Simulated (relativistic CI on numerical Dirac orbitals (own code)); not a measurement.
## Electric-dipole transitions in Ts29+

These numbers are calculated, not measured: Dirac-Coulomb-Breit CI, orbitals from a KLI potential per configuration, a model potential for QED, unscaled Slater integrals (own radial code, finite nucleus).

Configuration list (outside the closed core [Kr] 4d10 4f14 5p6 5d10): 5s2.5f8.6s2, 5s2.5f10, 5s2.5f9.6s, 5s2.5f8.6s.6p, 5s2.5f6.6s2.6p2, 5s2.5f7.6s2.7s, 5s.5f9.6s2, 5f10.6s2. The list is cut by size and lacks configurations that can hold low levels.

| λ vac (Å) | Lower | Upper | A (s⁻¹) | E lower (cm⁻¹) | E upper (cm⁻¹) |
| --- | --- | --- | --- | --- | --- |
| 271.65 | 5s2.5f8.6s2 5G_6 [1] | 5s2.5f9.6s 3I°_7 [396] | 3.87e+07 | 0 | 368123 |
| 272.60 | 5s2.5f8.6s2 5G_6 [1] | 5s2.5f9.6s 3I°_6 [394] | 5.22e+08 | 0 | 366833 |
| 273.79 | 5s2.5f8.6s2 5G_6 [1] | 5s2.5f9.6s 3I°_6 [392] | 8.96e+08 | 0 | 365243 |
| 277.24 | 5s2.5f8.6s2 5G_6 [1] | 5s2.5f9.6s 3K°_6 [377] | 1.18e+07 | 0 | 360695 |
| 283.09 | 5s2.5f8.6s2 3F_4 [2] | 5s2.5f9.6s 5I°_5 [375] | 7.55e+06 | 6772 | 360012 |
| 284.76 | 5s2.5f8.6s2 5G_6 [1] | 5s2.5f9.6s 5L°_7 [360] | 1.09e+07 | 0 | 351175 |
| 288.09 | 5s2.5f8.6s2 3F_4 [2] | 5s2.5f9.6s 3F°_4 [364] | 6.52e+06 | 6772 | 353883 |
| 293.25 | 5s2.5f8.6s2 3F_4 [2] | 5s2.5f9.6s 1G°_4 [349] | 7.96e+06 | 6772 | 347781 |
| 293.54 | 5s2.5f8.6s2 3F_4 [2] | 5s2.5f9.6s 5F°_3 [348] | 1.08e+07 | 6772 | 347442 |
| 295.35 | 5s2.5f8.6s2 3F_4 [2] | 5s2.5f9.6s 3H°_5 [342] | 2.02e+07 | 6772 | 345352 |
| 299.87 | 5s2.5f8.6s2 5G_6 [1] | 5s2.5f9.6s 3H°_6 [314] | 3.88e+06 | 0 | 333473 |
| 305.07 | 5s2.5f8.6s2 5G_6 [1] | 5s2.5f9.6s 3H°_5 [302] | 6.90e+06 | 0 | 327789 |
| 306.06 | 5s2.5f8.6s2 5G_6 [1] | 5s2.5f9.6s 3I°_7 [301] | 5.27e+06 | 0 | 326731 |
| 307.42 | 5s2.5f8.6s2 5G_6 [1] | 5s2.5f9.6s 5H°_6 [298] | 4.45e+06 | 0 | 325289 |
| 311.77 | 5s2.5f8.6s2 5G_6 [1] | 5s2.5f9.6s 3H°_6 [289] | 3.68e+06 | 0 | 320750 |
| 327.26 | 5s2.5f8.6s2 7F_5 [5] | 5s2.5f9.6s 3I°_6 [394] | 8.56e+06 | 61262 | 366833 |
| 328.97 | 5s2.5f8.6s2 7F_5 [5] | 5s2.5f9.6s 3I°_6 [392] | 2.03e+07 | 61262 | 365243 |
| 332.87 | 5s2.5f8.6s2 7F_6 [6] | 5s2.5f9.6s 3I°_6 [394] | 1.80e+07 | 66411 | 366833 |
| 334.46 | 5s2.5f8.6s2 5G_6 [1] | 5s2.5f9.6s 5I°_7 [237] | 1.45e+07 | 0 | 298992 |
| 334.64 | 5s2.5f8.6s2 7F_6 [6] | 5s2.5f9.6s 3I°_6 [392] | 2.64e+07 | 66411 | 365243 |

Terms are leading LS components. Brackets give the number of a level in order of energy, since labels repeat. The list gives strong lines, with weight on those to low levels, without lines whose two gauges differ by over a factor of 2.5, among the lowest 400 of 9554 levels, so that lines to higher ones, which can be the strongest, are missing. Levels whose partners in the same complex of configurations lie outside the list can be far off, and so can their lines. Rates are taken at the computed energies, electric ones in the length gauge.

At this charge transitions that keep the count of f electrons are usually good to a few per cent. Terms inside the open d or f shell come out 10 to 20 % too wide with unscaled integrals. Levels that differ in their count of f electrons can be misplaced by several ten thousand cm⁻¹, since the correlation energy of f electrons is missing or only estimated; rates across such gaps can be off by orders of magnitude.

LS names give the leading component of a level, which can be under half, so a name can repeat, a term be missing and a line seem to break the LS rules.

The calculation behind this took 44 s on one thread (processor not recorded).
